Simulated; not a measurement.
Reactions of C$_{2}$H$_{7}$AlOSi (`OC=[C]([AlH2])[SiH3]`).

Gas-phase electronic energies from the program, PBE0-D4/def2-TZVP geometries. CCSD(T)/CBS is the MP2 limit (def2-TZVPP, def2-QZVPP) plus CCSD(T) − MP2 in def2-TZVPP, frozen cores. Double bonds are as drawn, so ΔE can hold a change between cis and trans. For Br, Ga, Se outer-core shells are correlated without core-valence functions, which leaves a few kJ/mol of doubt a bond. Scalar relativity is left out up to krypton. Each species was taken in one conformer, which may not be the lowest.

Order these by ΔE at CCSD(T)/CBS, lowest first. (Best estimate.)
A. `O/C=[C](\[AlH2])[SiH3]` + `O[SiH2]N[SiH3]` → `O[SiH2]N[SiH2][AlH2]` + `O/C=C/[SiH3]`
B. `O/C=[C](\[AlH2])[SiH3]` + `N=[C](O)[GaH2]` → `O/[C]([GaH2])=N/[SiH3]` + `O/C=[CH]\[AlH2]`
C. `O/C=[C](\[AlH2])[SiH3]` + `N[Si](N)(O)O` → `N[Si](N)(O)O[SiH3]` + `O/C=[CH]\[AlH2]`
D. `O/C=[C](\[AlH2])[SiH3]` + HBr → `[AlH2][Br]` + `O/C=C/[SiH3]`
E. `O/C=[C](\[AlH2])[SiH3]` + H₂Se → `[AlH2][SeH]` + `O/C=C/[SiH3]`
F. `O/C=[C](\[AlH2])[SiH3]` + `[CH3][GaH][F]` → `[CH3][Ga]([F])[SiH3]` + `O/C=[CH]\[AlH2]`
G. `O/C=[C](\[AlH2])[SiH3]` + `OB(O)F` → `OB(F)O[SiH3]` + `O/C=[CH]\[AlH2]`
H. `O/C=[C](\[AlH2])[SiH3]` + `BBO` → `BB[O][AlH2]` + `O/C=C/[SiH3]`

D (-33.4 kcal/mol), H (-26.0 kcal/mol), E (-24.0 kcal/mol), C (-21.7 kcal/mol), G (-17.4 kcal/mol), B (-11.4 kcal/mol), F (-1.4 kcal/mol), A (+9.0 kcal/mol).

Largest T1 diagnostic: 0.015, for `O/[C]([GaH2])=N/[SiH3]`.

Wall-clock times of runs on species here (2 to 14 atoms): PBE0-D4/def2-TZVPP single point (19 runs), 0.5 to 6 s each on 2 to 4 threads, plus one NVIDIA H100 GPU for one of the runs; CCSD(T)/def2-TZVPP single point (19 runs), 0.89 s to 4.7 min each on 2 to 4 threads, plus one NVIDIA H100 GPU for one of the runs. They ran on various AMD EPYC and Arm Neoverse processors (where recorded). Some hosts and some GPUs were shared, and the program was a development build.
